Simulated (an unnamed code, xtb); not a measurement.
One start relaxed at several levels (xtb for GFN2-xTB, else the unnamed code in def2-TZVP; the unnamed code runs restricted): C5H6, drawn as C#CC1CC1.

```xyz
11

C      0.0648     2.1082    -1.3131
C     -0.8279    -0.7800     0.5978
C      0.6525    -0.6314     0.9092
C      0.1521    -0.4421    -0.5130
C      0.1039     0.9586    -0.9517
H      0.0303     3.1172    -1.6301
H     -1.1824    -1.8325     0.5953
H     -1.4528     0.0582     0.9765
H      0.9024     0.2945     1.4718
H      1.1718    -1.5962     1.0902
H      0.3853    -1.2546    -1.2328
```
Charge 0, spin multiplicity 1.

Bonds are judged by distance (1.2 times the sum of covalent radii, 1.32 for bridging hydrogen, 1.5 where pieces are held stiffly; atoms across a flat four-ring of two O, N, S or halogen bridges, and doubly bridged s-block atoms, are not joined).

```tsv
level	first stationary point	lowering from it (kcal/mol)	final structure	point group	C–C bonds (Å)	C–H bonds (Å)	lowest mode (cm⁻¹)	rough cost (core-s, shared machine)
GFN2-xTB	minimum	0.0	same bonds	Cs	1.198 to 1.507	1.049 to 1.084	181	-
PBE0-D3(BJ)	minimum	0.0	same bonds	Cs	1.202 to 1.509	1.064 to 1.085	204	500
```

PBE0-D3(BJ): Another start of this set ends 9.60 kcal/mol lower at this level (C=C=CC=C; Cs).
